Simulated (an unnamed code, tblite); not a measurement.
Spin states of Mn tetrabenzoporphyrin (C36H20MnN4), formally d⁵, each relaxed with PBE-D4/def2-SVP in the unnamed code. Electronic energies in the gas phase.

The xTB rows come from tblite. B3LYP takes the VWN-RPA correlation. Single mean-field runs in def2-TZVP are fitted with def2-universal-jkfit.

Quartet geometry:

Cartesian coordinates in Å:
```
C 0.219 2.060 -6.370
C 0.305 0.673 -6.658
C 0.302 -0.277 -5.634
C 0.212 0.180 -4.303
C 0.126 1.566 -4.016
C 0.129 2.519 -5.054
C 0.047 1.677 -2.576
C -0.051 2.882 -1.886
C -0.129 3.015 -0.511
N -0.121 1.968 0.408
C -0.217 2.557 1.667
C -0.242 1.883 2.875
C -0.177 0.501 3.028
N -0.078 -0.419 1.996
C -0.042 -1.677 2.577
C 0.053 -2.883 1.887
C 0.129 -3.015 0.512
N 0.123 -1.968 -0.408
C 0.216 -2.557 -1.667
C 0.244 -1.883 -2.875
C 0.182 -0.501 -3.028
N 0.082 0.419 -1.996
C 0.283 -4.006 -1.552
C 0.383 -5.037 -2.502
C 0.425 -6.359 -2.041
C 0.369 -6.650 -0.659
C 0.270 -5.624 0.290
C 0.227 -4.296 -0.170
C -0.120 -1.566 4.016
C -0.123 -2.519 5.055
C -0.212 -2.059 6.371
C -0.298 -0.672 6.658
C -0.296 0.277 5.634
C -0.206 -0.179 4.303
C -0.287 4.006 1.552
C -0.390 5.037 2.502
C -0.436 6.359 2.040
C -0.380 6.649 0.658
C -0.277 5.623 -0.290
C -0.231 4.296 0.170
H 0.223 2.782 -7.201
H 0.374 0.344 -7.706
H 0.369 -1.351 -5.866
H 0.063 3.597 -4.842
H -0.068 3.804 -2.484
H -0.320 2.487 3.789
H 0.070 -3.804 2.484
H 0.321 -2.487 -3.789
H 0.427 -4.820 -3.580
H 0.503 -7.185 -2.764
H 0.404 -7.698 -0.325
H 0.227 -5.860 1.364
H -0.056 -3.597 4.843
H -0.216 -2.782 7.201
H -0.367 -0.342 7.706
H -0.363 1.351 5.867
H -0.435 4.819 3.580
H -0.517 7.185 2.763
H -0.418 7.697 0.324
H -0.234 5.858 -1.365
Mn 0.001 0.000 0.000
```

Sextet geometry:

Cartesian coordinates in Å:
```
C -5.638 1.177 -3.531
C -5.086 0.244 -4.440
C -3.848 -0.359 -4.191
C -3.161 -0.014 -3.013
C -3.716 0.926 -2.099
C -4.961 1.526 -2.357
C -2.757 1.049 -1.005
C -2.906 1.878 0.118
C -2.026 2.043 1.199
N -0.825 1.389 1.358
C -0.236 1.806 2.530
C 1.001 1.361 3.022
C 1.884 0.435 2.444
N 1.684 -0.222 1.251
C 2.758 -1.047 1.004
C 2.907 -1.877 -0.119
C 2.026 -2.043 -1.199
N 0.826 -1.389 -1.358
C 0.236 -1.807 -2.530
C -1.001 -1.360 -3.022
C -1.883 -0.434 -2.445
N -1.683 0.223 -1.252
C 1.099 -2.792 -3.175
C 0.987 -3.533 -4.365
C 2.018 -4.420 -4.696
C 3.147 -4.569 -3.856
C 3.266 -3.835 -2.671
C 2.234 -2.942 -2.331
C 3.717 -0.923 2.098
C 4.963 -1.523 2.354
C 5.641 -1.173 3.528
C 5.089 -0.240 4.437
C 3.849 0.362 4.189
C 3.163 0.016 3.011
C -1.100 2.790 3.176
C -0.989 3.530 4.367
C -2.021 4.415 4.699
C -3.151 4.564 3.860
C -3.268 3.831 2.673
C -2.235 2.940 2.332
H -6.614 1.635 -3.754
H -5.642 -0.011 -5.355
H -3.427 -1.084 -4.903
H -5.398 2.254 -1.656
H -3.828 2.477 0.154
H 1.322 1.796 3.980
H 3.828 -2.477 -0.154
H -1.322 -1.796 -3.980
H 0.111 -3.425 -5.023
H 1.952 -5.012 -5.621
H 3.942 -5.275 -4.142
H 4.148 -3.959 -2.024
H 5.400 -2.251 1.654
H 6.617 -1.630 3.751
H 5.645 0.015 5.352
H 3.428 1.087 4.901
H -0.114 3.421 5.026
H -1.956 5.005 5.626
H -3.946 5.269 4.147
H -4.150 3.956 2.026
Mn 0.000 0.001 0.000
```

Run but left out: HF/STO-3G, HF/def2-SVP, MP2/def2-SVP (quartet: ⟨S²⟩ 7.55 to 9.99, where a pure state has 3.75).

The doublet was relaxed too but is left out (at the level of its geometry, ⟨S²⟩ 1.76, where a pure state has 0.75); at PBE0-D4/def2-TZVP it lies 1.34 eV above the lowest shown.

| level | sextet − quartet (kJ/mol) | lowest of these | remarks |
| --- | --- | --- | --- |
| GFN1-xTB | 185.0 | quartet | – |
| GFN2-xTB | 178.3 | quartet | – |
| PBE-D4/def2-TZVP | 37.2 | quartet | spin-contaminated (⟨S²⟩ 3.94) (quartet) |
| r2SCAN-D4/def2-TZVP | -10.8 | sextet | spin-contaminated (⟨S²⟩ 4.02) (quartet) |
| B3LYP-D4/def2-TZVP | -21.4 | sextet | – |
| PBE0-D4/def2-TZVP | -48.8 | sextet | spin-contaminated (⟨S²⟩ 3.91) (quartet) |
| BHLYP-D4/def2-TZVP | -80.3 | sextet | – |

| state | donor atoms | mean metal–ligand distance (Å) | range (Å) |
| --- | --- | --- | --- |
| quartet | 4 | 2.027 | 2.01–2.04 |
| sextet | 4 | 2.110 | 2.11–2.11 |

⟨S²⟩ at PBE0-D4/def2-TZVP: quartet 3.91 (pure 3.75), sextet 8.76 (pure 8.75).

Change of the sextet − quartet gap on mixing in exact exchange, in kJ/mol: PBE to PBE0 (25 % exact exchange) -86.0.

The xTB methods have no term that favours high spin, so they put low spin too low.

Wall time of the runs with 61 atoms in the input: PBE-D4/def2-TZVP single point in the unnamed code (2 runs), 20 to 39 s each on one NVIDIA H100 GPU, with 4 threads; r2SCAN-D4/def2-TZVP single point in the unnamed code (2 runs), 22 to 51 s each on one NVIDIA H100 GPU, with 4 threads; B3LYP-D4/def2-TZVP single point in the unnamed code (2 runs), 23 to 82 s each on one NVIDIA H100 GPU, with 4 threads; PBE0-D4/def2-TZVP single point in the unnamed code (2 runs), 25 s to 1.8 min each on one NVIDIA H100 GPU, with 4 threads; BHLYP-D4/def2-TZVP single point in the unnamed code (2 runs), 49 to 82 s each on one NVIDIA H100 GPU, with 4 threads; PBE-D4/def2-SVP relaxation in the unnamed code (2 runs), 40 to 90 s each on one NVIDIA H100 GPU, with 4 threads. They ran on 4 threads of AMD EPYC 7R13, plus one NVIDIA H100 GPU. The hosts and some GPUs were shared, and the unnamed code was a development build.
